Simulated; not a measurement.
PBE against PBE0 for [C3H9O2Si]+. Each level is taken at its own relaxed geometries (where no basis is named, def2-TZVP; DFT functionals carry a dispersion term only where D3 is named).

The structure compared is the lowest at PBE0 among those that both levels reach and that pass the checks made (modes over 15 cm⁻¹, clear bonding, no singlet with degenerate open orbitals and, where defined, T1 under 0.022 for singlets or 0.03 for open shells and <S²> within 0.1 of the pure value). Its geometry at PBE0:

```xyz
15

C     -2.2186    -1.0023     0.3287
O     -0.8124    -0.7892     0.1206
Si     0.1684     0.4218    -0.0334
C     -0.3315     2.1661     0.0332
O      1.6801     0.0938    -0.2521
C      2.4742    -1.1040    -0.3537
H     -2.7506    -0.0542     0.4078
H     -2.5924    -1.5760    -0.5168
H     -2.3310    -1.5755     1.2465
H      0.5149     2.8035    -0.2260
H     -1.1587     2.3484    -0.6580
H     -0.6735     2.4125     1.0432
H      3.2210    -1.0657     0.4365
H      2.9601    -1.0893    -1.3269
H      1.8498    -1.9900    -0.2495
```
Charge +1, spin multiplicity 1.

| quantity | PBE | r2SCAN | PBE0 | PBE − PBE0 |
|---|---|---|---|---|
| mean C–H bond of the singlet (Å) | 1.097 | 1.090 | 1.090 | +0.007 |
| mean C–Si bond of the singlet (Å) | 1.829 | 1.814 | 1.816 | +0.013 |
| mean O–C bond of the singlet (Å) | 1.457 | 1.454 | 1.439 | +0.018 |
| mean O–Si bond of the singlet (Å) | 1.584 | 1.569 | 1.564 | +0.020 |
| highest mode of the singlet (cm⁻¹) | 3105 | 3180 | 3192 | -86 |
| harmonic zero-point energy of the singlet (kcal/mol) | 74.86 | 76.88 | 77.29 | -2.43 |

Singlets are unrestricted at PBE, r2SCAN, PBE0. Only some starts were tried; other isomers or loose complexes may lie lower. Multiplicity 3 is left out (unconverged or unlike at the two levels, or too high above the lowest end found). Modes are matched by rank, not by symmetry. 

PBE0 is itself an approximate functional, so these are differences between two approximations. Differences are taken before rounding.
Bonds are judged by distance (1.2 times the sum of covalent radii, 1.32 for bridging hydrogen, 1.5 where pieces are held stiffly; atoms across a flat four-ring of two O, N, S or halogen bridges, and doubly bridged s-block atoms, are not joined).
